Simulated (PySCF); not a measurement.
Isomers of C5H10O4Si, mass 162.035 u with the commonest isotopes. Computed with PBE0/pcSseg-1 in PySCF (dipole) on a GFN2-xTB geometry, gas phase. One conformer each, none proved a minimum here; rigid rotors.

Problem. Order these by rotational constant A, smallest first.
A. `[CH3:1][CH:2]([CH3:3])[O:4][C:5](=[O:6])[C:7](=[O:8])[O:9][SiH3:10]` with C1–C2–O4–C5 -83°, C2–O4–C5–O6 -1°, O4–C5–C7–O8 0°, C5–C7–O9–Si10 180°
B. `[CH3:1][O:2][C:3](=[O:4])[O:5][C@@H:6]([SiH3:7])[CH2:8][CH:9]=[O:10]` with C1–O2–C3–O4 -2°, O2–C3–O5–C6 -179°, C3–O5–C6–Si7 159°, O5–C6–C8–C9 -160°, C6–C8–C9–O10 17°
C. `[CH3:1][CH2:2][C@:3]1([O:4][CH:5]=[O:6])[CH2:7][O:8][SiH2:9][O:10]1` with C1–C2–C3–O4 -62°, C2–C3–O4–C5 175°, C3–O4–C5–O6 5°
D. `[CH3:1][C:2](=[O:3])[O:4][SiH:5]1[O:6][CH2:7][CH2:8][CH2:9][O:10]1` with C1–C2–O4–Si5 -179°, C2–O4–Si5–O6 -98°, O4–Si5–O6–C7 -143°, Si5–O6–C7–C8 47°, O6–C7–C8–C9 -60°, C7–C8–C9–O10 61°
E. `[CH3:1][CH2:2][CH2:3][O:4][C:5](=[O:6])[C:7](=[O:8])[O:9][SiH3:10]` with C1–C2–C3–O4 178°, C2–C3–O4–C5 87°, C3–O4–C5–O6 0°, O4–C5–C7–O8 -36°, C5–C7–O9–Si10 177°

Solution. C (1573 MHz), B (2559 MHz), D (2833 MHz), A (3203 MHz), E (3344 MHz).

Problem. Order these by out-of-plane moment Σ m c² = (Ia + Ib − Ic)/2, smallest first.
A. `[CH3:1][O:2][C:3](=[O:4])[O:5][C@@H:6]([SiH3:7])[CH2:8][CH:9]=[O:10]` with C1–O2–C3–O4 -2°, O2–C3–O5–C6 -179°, C3–O5–C6–Si7 159°, O5–C6–C8–C9 -160°, C6–C8–C9–O10 17°
B. `[CH3:1][CH2:2][CH2:3][O:4][C:5](=[O:6])[C:7](=[O:8])[O:9][SiH3:10]` with C1–C2–C3–O4 178°, C2–C3–O4–C5 87°, C3–O4–C5–O6 0°, O4–C5–C7–O8 -36°, C5–C7–O9–Si10 177°
C. `[CH3:1][CH:2]([CH3:3])[O:4][C:5](=[O:6])[C:7](=[O:8])[O:9][SiH3:10]` with C1–C2–O4–C5 -83°, C2–O4–C5–O6 -1°, O4–C5–C7–O8 0°, C5–C7–O9–Si10 180°
D. `[CH3:1][C:2](=[O:3])[O:4][SiH:5]1[O:6][CH2:7][CH2:8][CH2:9][O:10]1` with C1–C2–O4–Si5 -179°, C2–O4–Si5–O6 -98°, O4–Si5–O6–C7 -143°, Si5–O6–C7–C8 47°, O6–C7–C8–C9 -60°, C7–C8–C9–O10 61°
E. `[CH3:1][CH2:2][C@:3]1([O:4][CH:5]=[O:6])[CH2:7][O:8][SiH2:9][O:10]1` with C1–C2–C3–O4 -62°, C2–C3–O4–C5 175°, C3–O4–C5–O6 5°

Solution. A (29.82 u·Å²), C (38.53 u·Å²), B (50.95 u·Å²), D (60.40 u·Å²), E (93.75 u·Å²).

Problem. Order these by rotational constant B, largest first.
A. `[CH3:1][CH2:2][CH2:3][O:4][C:5](=[O:6])[C:7](=[O:8])[O:9][SiH3:10]` with C1–C2–C3–O4 178°, C2–C3–O4–C5 87°, C3–O4–C5–O6 0°, O4–C5–C7–O8 -36°, C5–C7–O9–Si10 177°
B. `[CH3:1][CH2:2][C@:3]1([O:4][CH:5]=[O:6])[CH2:7][O:8][SiH2:9][O:10]1` with C1–C2–C3–O4 -62°, C2–C3–O4–C5 175°, C3–O4–C5–O6 5°
C. `[CH3:1][CH:2]([CH3:3])[O:4][C:5](=[O:6])[C:7](=[O:8])[O:9][SiH3:10]` with C1–C2–O4–C5 -83°, C2–O4–C5–O6 -1°, O4–C5–C7–O8 0°, C5–C7–O9–Si10 180°
D. `[CH3:1][O:2][C:3](=[O:4])[O:5][C@@H:6]([SiH3:7])[CH2:8][CH:9]=[O:10]` with C1–O2–C3–O4 -2°, O2–C3–O5–C6 -179°, C3–O5–C6–Si7 159°, O5–C6–C8–C9 -160°, C6–C8–C9–O10 17°
E. `[CH3:1][C:2](=[O:3])[O:4][SiH:5]1[O:6][CH2:7][CH2:8][CH2:9][O:10]1` with C1–C2–O4–Si5 -179°, C2–O4–Si5–O6 -98°, O4–Si5–O6–C7 -143°, Si5–O6–C7–C8 47°, O6–C7–C8–C9 -60°, C7–C8–C9–O10 61°

Solution. B (1154 MHz), E (655.5 MHz), D (571.3 MHz), C (494.1 MHz), A (437.0 MHz).

```csv
SMILES,point group,Ia (u·Å²),Ib (u·Å²),Ic (u·Å²),κ,μa (D),μb (D),μc (D)
CC(C)OC(=O)C(=O)O[SiH3],C1,157.77,1022.85,1103.56,-0.97,0.52,0.02,0.10
CCCOC(=O)C(=O)O[SiH3],C1,151.14,1156.38,1205.63,-0.99,0.62,0.57,1.18
CC(=O)O[SiH]1OCCCO1,C1,178.40,770.96,828.55,-0.96,2.70,0.96,1.49
CC[C@]1(OC=O)CO[SiH2]O1,C1,321.37,437.89,571.76,-0.22,1.90,0.32,0.58
COC(=O)O[C@@H]([SiH3])CC=O,C1,197.51,884.67,1022.54,-0.93,1.64,2.07,1.03
```

Time and hardware: 5 timed runs behind this (PBE0/pcSseg-1 NMR shielding; inputs of 20 atoms) took 38 s to 2.1 min of wall time each (median 70 s), on one thread of various Arm Neoverse and Intel Xeon processors (where recorded). Some hosts were shared, so the times are rough.
